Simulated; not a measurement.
All-electron atom: Sg IV in [Rn] 5f14 6d3.

Method: Dirac Kohn-Sham, PBE, spin-unpolarised, spherical densities, point nucleus; open shells fill j = l - 1/2 first; computed with a radial shooting solver on a logarithmic mesh with Libxc functionals.

Energy parts (eV):
total: -1110944.57
kinetic: 1519772.16
electron-nucleus: -3013876.84
Hartree: 400292.06
exchange-correlation: -17131.96

Orbitals (lengths in bohr, moments of r in powers of bohr; <r^-3> diverges for s and p1/2; r(max) is where P^2 peaks):
orbital  occ.  eigenvalue (eV)       <r^4>    r(max)   <1/r>  <r^-3>
1s1/2       2        -165967.8   8.679e-08  0.006024   165.8       -
2s1/2       2        -32862.79  0.00001085   0.03827   43.44       -
2p1/2       2        -31788.41   5.907e-06   0.02593   43.14       -
2p3/2       4        -23791.93  0.00001510   0.03693   26.91   59880
3s1/2       2        -8675.263   0.0003885    0.1094   15.37       -
3p1/2       2        -8195.568   0.0003211    0.1004   15.21       -
3p3/2       4        -6285.688   0.0006324    0.1218   10.88   15840
3d3/2       4        -5587.533   0.0003854   0.09255   10.78    2858
3d5/2       6        -5240.823   0.0004608   0.09794   10.07    1994
4s1/2       2        -2412.137    0.007416    0.2425   6.554       -
4p1/2       2        -2189.165    0.007309    0.2376   6.416       -
4p3/2       4        -1657.318     0.01318    0.2774   4.943    4516
4d3/2       4        -1323.640     0.01280    0.2636   4.773   788.1
4d5/2       6        -1233.379     0.01483    0.2742   4.521   531.7
4f5/2       6        -794.0940     0.01285    0.2262   4.297   141.6
4f7/2       8        -768.1960     0.01378    0.2307   4.203   129.7
5s1/2       2        -605.2184      0.1138    0.4878   2.998       -
5p1/2       2        -510.5562      0.1286    0.4956   2.875       -
5p3/2       4        -365.6288      0.2344    0.5727   2.304    1221
5d3/2       4        -231.6530      0.3351    0.5985   2.091   187.6
5d5/2       6        -210.6859      0.3956    0.6215   1.987   123.7
6s1/2       2        -117.6187       2.411    0.9984   1.274       -
6p1/2       2         -87.2095       3.555     1.067   1.150       -
6p3/2       4         -61.8372       7.727     1.275  0.9076   198.2
5f5/2       6         -58.3426       1.355    0.6977   1.542   21.16
5f7/2       8         -54.6407       1.533    0.7122   1.499   18.85
6d3/2       3         -29.7487       29.25     1.617  0.6566   17.15
6d5/2       0         -27.8927       36.03     1.707  0.6187   10.79

The highest occupied level is 6d3/2 at -29.749 eV. Summed over all electrons, <r^2> = 51.11 bohr^2, which gives a Langevin (diamagnetic) susceptibility term of -40.5 x 10^-6 cm^3/mol. For comparison, the ionisation energy in NIST's Atomic Spectra Database is 35.5 eV (semi-empirical). In exact Kohn-Sham theory the highest level is minus the ionisation energy, but local and semilocal functionals leave it too shallow, through self-interaction and a potential that decays too fast; potentials with the right tail come closer. The density falls to 0.001 e/bohr^3 at r = 3.61 bohr.

Beside tabulated values, note that spin-unpolarised runs miss the spin-polarisation part of the exchange energy of open shells.

The calculation behind this needed 0.3 s (wall time) on one thread (processor not recorded).
